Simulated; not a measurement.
Isolated molecules relaxed with PBE0-D4/def2-TZVP; ΔE leaves out vibrations. CBS: MP2 limit from def2 TZ/QZ plus the TZ coupled-cluster correction, frozen cores. DFT in def2-TZVPP. Scalar relativity is left out up to krypton. Each species was taken in one conformer, which may not be the lowest.

`C[Si](C)(C)[O][Cu]` + `c1ccccc1` → `[Cu][c]1ccccc1` + `C[Si](C)(C)O`  (formal exchange of groups at a Cu–O bond)

`C[Si](C)(C)[O][Cu]`:

Cartesian coordinates in Å:
```
C -1.094 0.953 0.983
Si 0.089 -0.259 0.168
C -0.845 -1.255 -1.114
C 1.433 0.735 -0.691
O 0.714 -1.304 1.247
Cu 1.695 -0.925 2.685
H -1.558 1.619 0.249
H -0.577 1.582 1.715
H -1.894 0.422 1.506
H -0.178 -1.959 -1.618
H -1.293 -0.607 -1.873
H -1.647 -1.832 -0.646
H 2.156 0.073 -1.176
H 1.018 1.397 -1.457
H 1.980 1.361 0.022
```

`c1ccccc1`:

Z-matrix (Å, degrees):
```
C
C 1 1.387
C 1 1.388 2 120.0
H 1 1.084 2 120.0 3 -180.0
C 2 1.387 1 120.0 3 -0.0
H 2 1.084 1 120.0 3 180.0
C 3 1.387 1 120.0 2 0.0
H 3 1.084 1 120.0 2 180.0
C 5 1.388 2 120.0 1 0.0
H 5 1.084 2 120.0 1 180.0
H 7 1.084 3 120.0 1 180.0
H 9 1.084 5 120.0 2 180.0
```

`[Cu][c]1ccccc1`:

Cartesian coordinates in Å:
```
Cu -3.165 0.647 0.088
C -1.319 0.270 0.037
C -0.527 0.699 -1.030
C 0.834 0.421 -1.068
C 1.430 -0.293 -0.040
C 0.658 -0.726 1.027
C -0.703 -0.447 1.064
H -0.964 1.259 -1.849
H 1.430 0.765 -1.908
H 2.492 -0.510 -0.070
H 1.115 -1.285 1.837
H -1.281 -0.800 1.912
```

`C[Si](C)(C)O`:

```xyz
15

C     1.294    0.812   -0.897
Si   -0.139    0.221    0.149
C    -1.289   -0.811   -0.905
C     0.463   -0.746    1.621
O    -0.954    1.514    0.795
H     0.951    1.406   -1.749
H     1.864   -0.033   -1.295
H     1.977    1.432   -0.310
H    -1.671   -0.242   -1.758
H    -2.146   -1.160   -0.324
H    -0.773   -1.690   -1.304
H     1.021   -1.633    1.307
H    -0.375   -1.075    2.239
H     1.121   -0.135    2.244
H    -1.345    2.140    0.185
```

| level | ΔE (kJ/mol) | difference from CCSD(T)/CBS |
| --- | --- | --- |
| PBE-D4 | 17.1 | -28.4 |
| revPBE-D4 | 17.9 | -27.6 |
| PBE0-D4 | 31.2 | -14.3 |
| ωB97X-V | 47.8 | 2.3 |
| ωB97M-V | 41.1 | -4.4 |
| r2SCAN0 | 37.9 | -7.6 |
| BHLYP | 51.9 | 6.4 |
| CCSD/def2-SVP | 66.5 | 21.0 |
| MP2/CBS(def2) | 39.3 | -6.2 |
| CCSD/CBS(def2) | 54.9 | 9.4 |
| CCSD(T)/CBS | 45.5 | 0 |

Largest T1 diagnostic among the species: 0.026, so the coupled-cluster value is less sure than usual.

From BLYP to BHLYP (50 % exact exchange), in def2-TZVPP and without D4, ΔE moves by +28.2 kJ/mol. Leaving LDA and LC-ωPBE aside and taking each functional with its dispersion term where it has one, the values, not all of them listed here, spread over 35.4 kJ/mol, from PBE-D4 to BHLYP-D4. LDA lies −8.3 kJ/mol from PBE without D4.

CCSD(T)/CBS has its own doubt, a few kJ/mol, so smaller differences from it don't rank the levels.

Wall times of runs on species here (12 to 15 atoms): revPBE-D4/def2-TZVPP single point (4 runs), 2.3 to 19 s each on 2 to 4 threads, plus one NVIDIA H100 GPU for 2 of the runs; BHLYP-D4/def2-TZVPP single point (4 runs), 3 to 12 s each on 2 to 4 threads, plus one NVIDIA H100 GPU for 2 of the runs; LC-wPBE/def2-TZVPP single point (4 runs), 2.6 to 15 s each on 2 to 4 threads, plus one NVIDIA H100 GPU for 2 of the runs; wB97X-V/def2-TZVPP single point (4 runs), 7.5 to 19 s each on 2 to 4 threads, plus one NVIDIA H100 GPU for 2 of the runs; PBE0-D4/def2-TZVP relaxation (4 runs), 14 to 50 s each on 2 to 4 threads, plus one NVIDIA H100 GPU for 3 of the runs; PBE0-D4/def2-TZVP vibrational analysis (3 runs), 2 to 3.6 min each on one NVIDIA H100 GPU, with 2 threads. They ran on AMD EPYC 7R13 or Arm Neoverse V1 (where recorded). Some hosts and some GPUs were shared, and the program was a development build.
